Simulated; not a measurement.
Spin states of [ZnCl]+ ([Cl][Zn+]). Each multiplicity (1, 3) was relaxed separately, from its own PBE0/def2-TZVP geometry; that of the singlet:

```xyz
2

Zn    -0.5922    -0.6096    -0.5766
Cl     0.5922     0.6096     0.5766
```

Charge 1. Energies are electronic, without zero-point terms. Only these multiplicities were tried. The multiplicity alone is fixed; the spatial state is the one that the search reached.

Q: Give the order of the spin states from frozen-core CCSD(T)/def2-TZVP (unrestricted).

A: Singlet < triplet. The singlet lies lowest; the triplet follows 45.5 kcal/mol above it.

| state | ΔE (kcal/mol) | <S²> of the reference | point group | bonding | Hessian |
|---|---|---|---|---|---|
| singlet | 0.0 | 0.00 | C∞v | same bonds | minimum |
| triplet | 45.5 | 2.01 | C∞v | same bonds | minimum |

- singlet: Distances (Å): Zn1–Cl2 2.065.
- triplet: Bond lengths (Å): Zn1–Cl2 2.594.

Frozen core orbitals: 10, fewer than the noble-gas cores hold.
